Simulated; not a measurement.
Reactions of `[SiH3][Sb]([SiH3])[Cl]`.

Computed with an electronic-structure code on PBE0-D4/def2-TZVP structures; ΔE is electronic, products minus reactants. CCSD(T)/CBS is the MP2 limit (def2-TZVPP, def2-QZVPP) plus CCSD(T) − MP2 in def2-TZVPP, frozen cores. This one scheme is used for every species. Functionals use def2-TZVPP. Elements past krypton have def2 core potentials. For Ge, Sb outer-core shells are correlated without core-valence functions, which leaves a few kJ/mol of doubt a bond. Scalar relativity is left out up to krypton. One conformer a species, not always the lowest.

```csv
reaction,HF/CBS(def2) (kcal/mol),ωB97X-V (kcal/mol),PBE0-D4 (kcal/mol),r2SCAN-D4 (kcal/mol)
`[SiH3][Sb]([SiH3])[Cl]` + `CC(=N)O` → `C/C(O)=N\[SiH3]` + `[SiH3][SbH][Cl]`,-5.3,-1.6,0.9,-1.1
`[SiH3][Sb]([SiH3])[Cl]` + `[SH][AlH][SH]` → `[SiH3][S][AlH][SH]` + `[SiH3][SbH][Cl]`,-6.6,-5.2,-4.1,-5.0
`[SiH3][Sb]([SiH3])[Cl]` + `C[CH2][SbH2]` → `C[CH2][SbH][SiH3]` + `[SiH3][SbH][Cl]`,0.9,1.8,2.0,1.8
`[SiH3][Sb]([SiH3])[Cl]` + `[OH][GeH]([OH])[OH]` → `[OH][GeH]([OH])[O][SiH3]` + `[SiH3][SbH][Cl]`,-22.2,-14.9,-10.8,-13.5
`[SiH3][Sb]([SiH3])[Cl]` + `C[SiH](F)S` → `C[Si](F)([SiH3])S` + `[SiH3][SbH][Cl]`,10.6,9.3,9.4,9.4
```

Task: Give the CCSD(T)/CBS values in the same order. (An estimate is asked.)

Result: Computed: -0.1, -4.5, 1.9, -13.7, 11.2 kcal/mol.

Largest T1 diagnostic: 0.013, for `C/C(O)=N\[SiH3]`.

Wall times of runs on species here (6 to 13 atoms): PBE0-D4/def2-TZVPP single point (12 runs), 0.9 to 6 s each; PBE0-D4/def2-TZVP vibrational analysis (9 runs), 32 s to 3.7 min each. They ran on 2 to 4 threads of various AMD EPYC and Arm Neoverse processors (where recorded). Some hosts were shared, so the times are rough. The program was a development build.
